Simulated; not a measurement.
Values are calculated unless marked as measured or tabulated.
Species: Mg+. Configuration: [Ne] 3s1. Code: a radial shooting solver on a logarithmic mesh with Libxc functionals. Model: Dirac Kohn-Sham, PBEsol, spin-unpolarised, spherical densities, point nucleus.

Normalised radial functions P(r) = r R(r) (large component), r in bohr:

```
   r/bohr * 1s1/2, o 2p1/2 (the largest magnitude, 2.49, reaches the edge; | marks zero, & curves that meet)
 0.004171 o      *
 0.005388 o        *
 0.006905 o          *
  0.00892 o             *
  0.01143 o                 *
  0.01476 o                     *
  0.01892 o                          *
  0.02444 |o                              *
  0.03132 |o                                    *
  0.04046 | o                                         *
  0.05226 | o                                               *
  0.06697 |   o                                                 *
  0.08651 |    o                                                 *
   0.1109 |       o                                            *
   0.1432 |          o                                   *
   0.1835 |             o                       *
    0.237 |                  o       *
   0.3038 |               *     o
   0.3924 |       *                o
   0.5069 |  *                     o
   0.6495 |*                      o
    0.839 *                   o
    1.075 *             o
    1.389 *        o
     1.78 *    o
    2.299 * o
    2.946 *o
    3.806 &
    4.916 &
      6.3 &
    8.138 &
    10.43 &
```

1s1/2: eigenvalue -1265.8 eV, 0 radial nodes, <r> = 0.131 bohr, 90 % of the charge inside 0.234 bohr. 2p1/2: eigenvalue -55.790 eV, 0 radial nodes, <r> = 0.686 bohr, 90 % of the charge inside 1.17 bohr.

Cost: the run behind this took 0.07 s on one thread (processor not recorded).
